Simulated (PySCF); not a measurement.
**B(NMe2Et)H3: computed shieldings and shifts**

B(NMe2Et)H3, C4H14BN, point group C1.

Bonds: B1-N2, N2-C3, N2-C4, N2-C5, C5-C6. B1 carries H18, H19, H20; C3 carries H7, H8, H9; C4 carries H10, H11, H12; C5 carries H13, H14; C6 carries H15, H16, H17.

GIAO calculations in PySCF 2.14 on the PBE0-D3(BJ)/def2-SVP structure: isolated species, non-relativistic, equivalent atoms averaged; basis pcSseg-1.

(1) Give the isotropic shieldings (ppm) with KT2, PBE0.

(2) And the chemical shifts, against references computed in the same way?

(3) Which part of the shielding of N2 depends on the functional?

(4) What couplings does B3LYP/pcJ-1 (spin–dipole term only in couplings to heteroatoms) give?

Results:

(1) 
```csv
atoms,environment,KT2,PBE0
N2,"nitrogen bonded to 3 C, B",195.5,203.7
C5,"carbon bonded to C, N, 2 H",120.1,123.0
C3/C4,"carbon bonded to N, 3 H",129.8,131.8
C6,"carbon bonded to C, 3 H",170.4,172.5
B1,"boron bonded to N, 3 H",114.9,115.5
H13/H14,"hydrogen on a carbon bonded to C, N",28.72,28.94
H7/H8/H9/H10/H11/H12,hydrogen on a carbon bonded to N,28.73,28.91
H18/H19/H20,hydrogen on a boron bonded to N,29.03,29.25
H15/H16/H17,hydrogen on a carbon bonded to C,29.77,29.89
HOMO–LUMO gap (eV),–,6.27,8.48
```

(2) 
| atoms | nucleus, reference | KT2 | PBE0 |
| --- | --- | --- | --- |
| N2 | 15N, NH3 | 68.8 | 62.0 |
| C5 | 13C, TMS | 63.1 | 61.4 |
| C3/C4 | 13C, TMS | 53.4 | 52.7 |
| C6 | 13C, TMS | 12.8 | 11.9 |
| B1 | 11B, BF3·OEt2 | -15.0 | -14.8 |
| H13/H14 | 1H, TMS | 2.46 | 2.32 |
| H7/H8/H9/H10/H11/H12 | 1H, TMS | 2.45 | 2.36 |
| H18/H19/H20 | 1H, TMS | 2.15 | 2.01 |
| H15/H16/H17 | 1H, TMS | 1.41 | 1.38 |

(3) Diamagnetic: KT2 320, PBE0 321 ppm; paramagnetic: KT2 -125, PBE0 -117 ppm. The diamagnetic part, set mainly by inner electrons, hardly moves; the paramagnetic part goes with low-lying magnetically allowed excitations and carries the spread.

(4) 1J(C3,H7) = 145.7, 1J(C5,H13) = 142.2, 1J(C6,H15) = 134.9, 1J(B1,H18) = 111.1, 1J(C5,C6) = 40.1, 1J(N2,C3) = -6.1, 1J(N2,C5) = -5.0, 1J(B1,N2) = -4.4, 2J(H15,H16) = -14.6, 2J(H13,H14) = -13.3, 2J(H7,H8) = -12.4, 2J(H18,H19) = -9.0, 2J(C5,H15) = -3.7, 2J(C6,H13) = -3.0 Hz (averaged over equivalent pairs; isotopes 13C, 1H, 11B, 15N).

Experimental scales use liquid or dissolved standards, which lie at an offset from isolated NH3 (liquid NH3: subtract about 20 ppm).

Wall-clock times with 20 atoms in the input: PBE0/pcSseg-1 NMR shielding, 65 s; KT2/pcSseg-1 NMR shielding, 81 s; B3LYP/pcJ-1 indirect spin-spin coupling, 2.5 min. They ran on one thread of AMD EPYC. This isn't a like-for-like benchmark. The hosts were shared, so the times are rough.
